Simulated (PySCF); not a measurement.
Compound: C₄H₁₀N₂OSi₂.
InChI=1S/C4H10N2OSi2/c1-4-2-5-3-6(4)9-7-8/h2-3H,9H2,1,8H3

Torsions of this conformer, `[CH3:1][c:2]1[cH:3][n:4][cH:5][n:6]1[SiH2:7][O:8][SiH3:9]`: C5–N6–Si7–O8 -1°.

The closed-shell ground state was solved at several levels (PySCF, density fitting, gas phase, non-relativistic). One conformer (not necessarily the lowest) at the PBE0-D3(BJ)/def2-SVP geometry, without solvent, vibrations or thermal averaging.

| level | basis functions | total energy (Eh) | HOMO (eV) | LUMO (eV) | gap (eV) | dipole (D) |
| --- | --- | --- | --- | --- | --- | --- |
| wB97X-D/pcSseg-1 | 217 | -922.0664 | -8.23 | 1.63 | 9.86 | 3.66 |
| CAM-B3LYP/def2-SVPD | 271 | -921.6894 | -7.71 | 0.49 | 8.20 | 3.64 |

**Question.** What might PBE0/pcSseg-1 (217 basis functions) give for the same quantities?

**Answer.** Total energy -921.5524 Eh, HOMO -6.41 eV, LUMO -0.20 eV, gap 6.21 eV, dipole 3.59 D.

**Question.** Over all these levels, which gives the widest orbital gap and which the narrowest?

**Answer.** wB97X-D/pcSseg-1 (range-separated hybrid) has the widest, 9.86 eV, and PBE0/pcSseg-1 (global hybrid, 25 % exact exchange) the narrowest, 6.21 eV. The two share the basis. From the narrowest to the widest the HOMO moves by -1.82 eV and the LUMO by +1.83 eV.

**Question.** How far do the dipole and the HOMO energy spread over the levels?

**Answer.** The dipole runs from 3.59 to 3.66 D (mean 3.63 D) and the HOMO from -8.23 to -6.41 eV.

The pairwise dispersion term of wB97X-D wasn't added to the energies; at a given geometry it leaves orbitals and properties as they are.

Wall-clock times with 19 atoms in the input: wB97X-D/pcSseg-1 NMR shielding, 51 s; PBE0/pcSseg-1 NMR shielding, 55 s; TDDFT CAM-B3LYP/def2-SVPD, 3.7 min. They ran on one thread of Arm Neoverse V1. The times give a sense of scale, and aren't a controlled comparison. The hosts were shared with other jobs, which can slow a run.
